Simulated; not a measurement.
Program: an electronic-structure code.

input.yaml

```yaml
crystal:
  periodic: [false, false, false]
  atoms:
    - { symbol: F, position_ang: [-0.225266, -2.862811, 0.712004] }
    - { symbol: Si, position_ang: [0.711823, -1.799181, -0.178573] }
    - { symbol: F, position_ang: [0.675437, -2.392865, -1.743281] }
    - { symbol: O, position_ang: [0.02836, -0.303061, -0.14011] }
    - { symbol: Si, position_ang: [-0.796562, 1.171, -0.264912] }
    - { symbol: S, position_ang: [0.400479, 2.830358, 0.586935] }
    - { symbol: H, position_ang: [2.100582, -1.803554, 0.335041] }
    - { symbol: H, position_ang: [-0.956087, 1.530616, -1.704272] }
    - { symbol: H, position_ang: [-2.08682, 1.024912, 0.477692] }
    - { symbol: H, position_ang: [-0.075266, -2.762811, 0.712004] }
basis:
  gaussian: { orbitals: "6-31G" }
hamiltonian:
  xc: pbe0
neb:
  order_check: false
  images: 5
  f_tol: 0.05
  max_iterations: 8
  initial_path: linear
  final_atoms:
    - { symbol: F, position_ang: [0.5494077, -2.15690731, 1.40058565] }
    - { symbol: Si, position_ang: [0.73190815, -1.75676456, -0.2159301] }
    - { symbol: F, position_ang: [-0.21069396, -2.86326758, -1.04686928] }
    - { symbol: O, position_ang: [0.1501509, -0.23674236, -0.46882409] }
    - { symbol: Si, position_ang: [-0.65799395, 1.25414514, -0.44010073] }
    - { symbol: S, position_ang: [0.20829852, 2.62513428, 1.07042365] }
    - { symbol: H, position_ang: [2.14814838, -1.89765022, -0.62218818] }
    - { symbol: H, position_ang: [-0.42465211, 1.93972502, -1.74395107] }
    - { symbol: H, position_ang: [-2.09931508, 0.9897183, -0.13604292] }
    - { symbol: H, position_ang: [-0.31215756, 2.0513083, 2.20579708] }
```

Command:

```bash
$ dft run input.yaml --threads 1 --pin off --max-ram 2048MiB --backend cpu --events-out ev --progress --plain --runs-dir out
```

Problem. What happens when this is run, and what is wrong with the input?

Solution. The last atom was typed 0.18 Å from the first. The program accepted the input, but its numbers aren't properties of this system. The calculation hadn't finished when its time ran out.

```
WARN: NEB end point (image 0): max|allowed force component| = 2.522e3 eV/Å (the criterion of neb.relax_end_points is 1.000e-2). That is over neb.f_tol: it is no minimum, so the barrier can be far off. Relax it first
NEB end point (image 6): max|allowed force component| = 1.037e-2 eV/Å (the criterion of neb.relax_end_points is 1.000e-2)
NEB iter   1: max|band force component| = 2.001e1 eV/Å  barrier→ = 0.0000 eV  barrier← = 315.0696 eV  Δτ_max = 0.2000 Å  (403 SCF iters)
Error: SIGTERM received: run cancelled behind 204 evaluations of the mean field
```

The PBE0/6-31G path search behind this (10 atoms in its input) was stopped at its time limit after 90 s of wall time on one thread of Arm Neoverse N1, with a peak memory of 0.19 GiB. The host was shared, so the time is rough. The program was a development build.
